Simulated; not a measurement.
Ligand exchange through a proton shuttle

Start structure (AlH$_{5}$Cl$_{2}$O$_{2}$, closed shell), relaxed at PBE0-D4/def2-TZVP:

```csv
atom,x (Å),y (Å),z (Å)
Al1,-1.1250,-0.0586,-0.8449
H2,0.0240,0.9491,-1.3059
Cl3,-1.3086,-1.7939,-2.0319
Cl4,-2.9359,0.8111,-0.1550
H5,0.5222,-0.2883,0.9518
O6,-0.4093,-0.6435,0.8288
H7,1.6102,0.9170,-0.1725
O8,1.8810,0.4990,0.6603
H9,-0.9581,-0.4204,1.5887
H10,2.6995,0.0283,0.4805
```

The step: AlHCl₂ ([Cl][AlH][Cl]) + H₂O + H₂O → AlHCl₂O ([OH][Al]([Cl])[Cl]) + H₂O + H₂; bonds formed: H2–H7, H5–O8; dative contacts that become bonds: Al1–O6; bonds broken: Al1–H2, H5–O6, H7–O8. Computed with an electronic-structure code (basis: def2-TZVPP and def2-QZVPP); correlated methods freeze the cores. Extrapolation: Hartree–Fock as exp(−7.88 √X), correlation as X^−2.97. Energies below are by CCSD(T) at an estimated basis limit (MP2 extrapolated from triple and quadruple zeta, plus CCSD(T) − MP2 in triple zeta).

Q: What are the electronic barrier and the energy of the step, from the start structure to the end structure? (To be estimated.)

A: The calculation gives: Barrier 14.94 kcal/mol; step energy 2.04 kcal/mol (uphill); reverse barrier, their difference, 12.89 kcal/mol. Barrier and step energy count from the start structure, the reverse barrier from the end structure.

The saddle point: One imaginary mode of 727i cm⁻¹.
```tsv
pair	start (Å)	saddle (Å)	end (Å)
Al1–O6	1.91	1.78	1.70
H2–H7	1.95	1.05	0.77
H5–O8	1.60	1.06	0.97
Al1–H2	1.60	1.71	2.03
H5–O6	1.00	1.43	1.97
H7–O8	0.97	1.19	2.04
```

Zero-point energy (harmonic, PBE0-D4): ZPE is 38.34 kcal/mol at the start and 35.67 kcal/mol at the saddle, so the barrier goes from 14.94 to 12.26 kcal/mol.

The T1 diagnostic stays at or below 0.010.

The step is the kind of ligand exchange by which a precursor binds to a hydroxyl group, or is hydrolysed, in atomic layer deposition of oxides.

Labels in which every atom is bracketed show which atoms are joined, not bond orders.

For scale, one of the runs: CCSD(T)/def2-TZVPP, 258 basis functions, launched by `dft run in.yaml --threads 8 --pin off --events-out ev --progress --plain --max-ram 19148MiB`. The run took 64 s on 8 CPU threads of a Oxide Virtual Turin-like (shared host), with 5.7 GiB of host memory at its peak.
